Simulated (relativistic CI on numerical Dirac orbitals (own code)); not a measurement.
**Slater and spin-orbit integrals, Rg⁹⁺**

These numbers are calculated, not measured: Dirac-Coulomb-Breit CI, KLI orbitals optimised for each configuration, a model potential for QED, unscaled Slater integrals (own radial code, finite nucleus).

Slater integrals F^k, G^k are unscaled and averaged over j, outside the closed core [Xe] 4f14 5d10 5f14 6s2; ζ comes from projecting the Hamiltonian with its Breit term on Σ l·s of the shell.

- 6p6 6d2: F^2(6d,6d) = 76353, F^4(6d,6d) = 52592, ζ(6d) = 13821 cm⁻¹; <r>(6d) = 1.422, <r^2>(6d) = 2.252 (bohr units).
- 6p6 6d 7s: ζ(6d) = 14094, G^2(6d,7s) = 37109 cm⁻¹; <r>(6d) = 1.42, <r^2>(6d) = 2.247, <r>(7s) = 1.842, <r^2>(7s) = 3.745 (bohr units).
- 6p6 6d 6f: ζ(6d) = 14248, F^2(6d,6f) = 54321, F^4(6d,6f) = 34694, G^1(6d,6f) = 56795, G^3(6d,6f) = 36283, G^5(6d,6f) = 26450, ζ(6f) = 1011.8 cm⁻¹; <r>(6d) = 1.417, <r^2>(6d) = 2.239, <r>(6f) = 1.992, <r^2>(6f) = 4.435 (bohr units).

**Question.** Give the Racah parameters of the d shell in 6p6 6d2.

**Answer.** B = F²/49 − 5F⁴/441 = 962 cm⁻¹ and C = 35F⁴/441 = 4174 cm⁻¹.

Averages of the first 10 configurations, taken without configuration mixing, which lowers the lowest level and can move excited configurations by several eV; other configurations of the list can lie among them:

```
Configuration  Parity  States  Average energy above the lowest level (eV)
      6p6 6d2    even      45                                         6.0
    6p6 6d 7s    even      20                                        20.2
      6p6 7s2    even       1                                        36.0
    6p6 6d 6f     odd     140                                        55.3
    6p6 6d 7p     odd      60                                        41.6
    6p6 7s 7p     odd      12                                        56.4
      6p5 6d3     odd     720                                        73.3
      6p6 6f2    even      91                                       106.2
    6p6 6f 7s     odd      28                                        70.8
    6p6 6d 6g    even     180                                        92.4
```

Timing: the calculation behind this took 3.6 s on one thread of Arm Neoverse N1. The host was shared, so the time is rough.
